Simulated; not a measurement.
Charge is removed step by step from the 6d (averaged over the sub-levels emptied) level of Sg2+, starting from [Rn] 5f14 6d3 7s1. All-electron calculation, Dirac Kohn-Sham, PBE, spin-unpolarised, spherical densities, point nucleus; open shells are shared between the two j in proportion to 2j + 1. Program: a radial shooting solver on a logarithmic mesh with Libxc functionals.

[
 {"removed (e)": "0", "E - E(0) (eV)": "0.000", "eigenvalue (eV)": "-20.122", "E minus straight line (eV)": "0.000"},
 {"removed (e)": "0.1", "E - E(0) (eV)": "2.061", "eigenvalue (eV)": "-21.107", "E minus straight line (eV)": "-0.458"},
 {"removed (e)": "0.2", "E - E(0) (eV)": "4.222", "eigenvalue (eV)": "-22.104", "E minus straight line (eV)": "-0.817"},
 {"removed (e)": "0.3", "E - E(0) (eV)": "6.482", "eigenvalue (eV)": "-23.110", "E minus straight line (eV)": "-1.076"},
 {"removed (e)": "0.4", "E - E(0) (eV)": "8.844", "eigenvalue (eV)": "-24.127", "E minus straight line (eV)": "-1.233"},
 {"removed (e)": "0.5", "E - E(0) (eV)": "11.308", "eigenvalue (eV)": "-25.154", "E minus straight line (eV)": "-1.289"},
 {"removed (e)": "0.6", "E - E(0) (eV)": "13.875", "eigenvalue (eV)": "-26.190", "E minus straight line (eV)": "-1.241"},
 {"removed (e)": "0.7", "E - E(0) (eV)": "16.546", "eigenvalue (eV)": "-27.235", "E minus straight line (eV)": "-1.089"},
 {"removed (e)": "0.8", "E - E(0) (eV)": "19.323", "eigenvalue (eV)": "-28.290", "E minus straight line (eV)": "-0.832"},
 {"removed (e)": "0.9", "E - E(0) (eV)": "22.205", "eigenvalue (eV)": "-29.354", "E minus straight line (eV)": "-0.470"},
 {"removed (e)": "1", "E - E(0) (eV)": "25.194", "eigenvalue (eV)": "-30.427", "E minus straight line (eV)": "0.000"}
]

Removing the whole electron costs 25.194 eV by Delta-SCF, against 20.122 eV from minus the eigenvalue at the starting occupation. Slater's transition state (half an electron removed) gives 25.154 eV. Integrating minus the eigenvalue over the occupation (Janak's theorem) gives 25.194 eV. The mean slope of the eigenvalue, de/dn, is 10.3 eV per electron.

Cost: 11 timed runs behind this needed 0.26 s of wall time each, on one thread (processor not recorded).
